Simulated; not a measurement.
Reactions of C$_{2}$H$_{7}$GaO$_{3}$ (`C[O][Ga]([OH])[O]C`).

Gas-phase electronic energies from the program, PBE0-D4/def2-TZVP geometries. CCSD(T)/CBS is the MP2 limit (def2-TZVPP, def2-QZVPP) plus CCSD(T) − MP2 in def2-TZVPP, frozen cores. This one scheme is used for every species. DFT in def2-TZVPP. B3LYP here is the variant with VWN-RPA as its local correlation; programs differ in this. def2 core potentials past Kr. For Ga, Ge, Sn, Ti outer-core shells are correlated without core-valence functions, which leaves a few kJ/mol of doubt a bond. Scalar relativity is left out up to krypton. Each species was taken in one conformer, which may not be the lowest.

| reaction | B3LYP-D4 (kJ/mol) |
| --- | --- |
| `C[O][Ga]([OH])[O]C` + `NC(F)([SiH3])S` → `C[O][Ga]([SH])[O]C` + `NC(O)(F)[SiH3]` | -34 |
| `C[O][Ga]([OH])[O]C` + `C[O][SnH]([SH])[Cl]` → `C[O][Ga]([OH])[SH]` + `C[O][SnH]([Cl])[O]C` | 1 |
| `C[O][Ga]([OH])[O]C` + `C[O][Ti]([OH])([O]C)[O]C` → `C[O][Ti]([O]C)([O]C)[O]C` + `C[O][Ga]([OH])[OH]` | -16 |
| `C[O][Ga]([OH])[O]C` + `[CH3][GaH][F]` → `C[O][GaH][OH]` + `C[O][Ga]([CH3])[F]` | -14 |
| `C[O][Ga]([OH])[O]C` + `[SiH3][CH2][GeH2][SH]` → `C[O][Ga]([OH])[CH2][SiH3]` + `C[O][GeH2][SH]` | -2 |
| `C[O][Ga]([OH])[O]C` + `CN=C(F)F` → `C[O][Ga]([OH])[F]` + `C/N=C(\F)OC` | -75 |
| `C[O][Ga]([OH])[O]C` + `CO[SiH2][NH][GeH3]` → `C[O][Ga]([O]C)[O]C` + `O[SiH2][NH][GeH3]` | 5 |
| `C[O][Ga]([OH])[O]C` + NH₃ → `C[O][Ga]([NH2])[OH]` + CH₃OH | 20 |
| `C[O][Ga]([OH])[O]C` + `[CH3][Sn][OH]` → `C[O][Ga]([OH])[OH]` + `C[O][Sn][CH3]` | -6 |
| `C[O][Ga]([OH])[O]C` + `[CH3][Sn]([F])([F])[F]` → `C[CH2][Sn]([F])([F])[F]` + `C[O][Ga]([OH])[OH]` | -48 |

Q: Give the CCSD(T)/CBS values in the same order. (Estimate.)

A: The calculation gave: -30, -1, -16, -14, 0, -76, 5, 15, -6, -55 kJ/mol.

Largest T1 diagnostic: 0.022, for `C[O][Ti]([OH])([O]C)[O]C`.

Wall times of runs on species here (4 to 21 atoms): PBE0-D4/def2-TZVPP single point (29 runs), 0.46 to 15 s each on 2 to 5 threads, plus one NVIDIA H100 GPU for 8 of the runs; PBE0-D4/def2-TZVP vibrational analysis (18 runs), 7.5 s to 4.1 min each on 2 to 4 threads, plus one NVIDIA H100 GPU for 5 of the runs. They ran on various AMD EPYC, Arm Neoverse and Intel Xeon processors (where recorded). Some hosts and some GPUs were shared with other jobs. The program was a development build.
